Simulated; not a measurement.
Values are calculated unless marked as measured or tabulated.
All-electron atom: Og in [Rn] 5f14 6d10 7s2 7p6 (a chosen configuration; the ground configuration is not known).

Code: a radial shooting solver on a logarithmic mesh with Libxc functionals. Model: Dirac Kohn-Sham, LDA (Slater exchange, Perdew-Zunger correlation), spin-unpolarised, spherical densities, finite nucleus; Fermi nuclear charge, rms radius 6.14 fm (estimated from 0.836 A^(1/3) + 0.57 fm).

Energy parts (eV):
| part | energy |
|---|---|
| total | -1491601.48 |
| kinetic | 2278219.85 |
| electron-nucleus | -4268770.52 |
| Hartree | 519583.04 |
| exchange-correlation | -20633.84 |

Orbitals (lengths in bohr, moments of r in powers of bohr):
| orbital | occ. | eigenvalue (eV) | <r> | small-component weight |
|---|---|---|---|---|
| 1s1/2 | 2 | -221393.6 | 0.008833 | 2.36e-01 |
| 2s1/2 | 2 | -46239.39 | 0.03615 | 5.92e-02 |
| 2p1/2 | 2 | -45368.74 | 0.02739 | 6.05e-02 |
| 2p3/2 | 4 | -30611.50 | 0.04196 | 4.34e-02 |
| 3s1/2 | 2 | -12556.76 | 0.09683 | 2.08e-02 |
| 3p1/2 | 2 | -12067.46 | 0.08870 | 2.11e-02 |
| 3p3/2 | 4 | -8465.727 | 0.1147 | 1.60e-02 |
| 3d3/2 | 4 | -7633.861 | 0.09741 | 1.59e-02 |
| 3d5/2 | 6 | -7064.308 | 0.1042 | 1.50e-02 |
| 4s1/2 | 2 | -3695.102 | 0.2080 | 8.25e-03 |
| 4p1/2 | 2 | -3440.888 | 0.2025 | 8.24e-03 |
| 4p3/2 | 4 | -2395.987 | 0.2493 | 6.27e-03 |
| 4d3/2 | 4 | -1986.357 | 0.2401 | 6.04e-03 |
| 4d5/2 | 6 | -1828.633 | 0.2520 | 5.66e-03 |
| 4f5/2 | 6 | -1293.186 | 0.2307 | 5.30e-03 |
| 4f7/2 | 8 | -1245.965 | 0.2362 | 5.15e-03 |
| 5s1/2 | 2 | -1021.496 | 0.4076 | 3.24e-03 |
| 5p1/2 | 2 | -902.1330 | 0.4109 | 3.15e-03 |
| 5p3/2 | 4 | -589.7629 | 0.4999 | 2.33e-03 |
| 5d3/2 | 4 | -412.4086 | 0.5221 | 2.09e-03 |
| 5d5/2 | 6 | -370.1755 | 0.5470 | 1.93e-03 |
| 6s1/2 | 2 | -218.5895 | 0.8059 | 1.06e-03 |
| 6p1/2 | 2 | -171.5220 | 0.8446 | 9.67e-04 |
| 5f5/2 | 6 | -157.1895 | 0.6062 | 1.51e-03 |
| 5f7/2 | 8 | -147.3773 | 0.6204 | 1.45e-03 |
| 6p3/2 | 4 | -96.7940 | 1.055 | 6.44e-04 |
| 6d3/2 | 4 | -39.3928 | 1.262 | 4.48e-04 |
| 6d5/2 | 6 | -32.3887 | 1.344 | 3.96e-04 |
| 7s1/2 | 2 | -27.1990 | 1.808 | 2.25e-04 |
| 7p1/2 | 2 | -14.8670 | 2.089 | 1.66e-04 |
| 7p3/2 | 4 | -5.7086 | 2.969 | 7.70e-05 |

The highest occupied level is 7p3/2 at -5.709 eV. The electron density at the nucleus is 6.072e+07 e/bohr^3.

Run on one thread of a shared host, so times are rough (Arm Neoverse V2): 0.21 s of CPU time, 0.21 s wall, 14 iterations on 2440 mesh points.
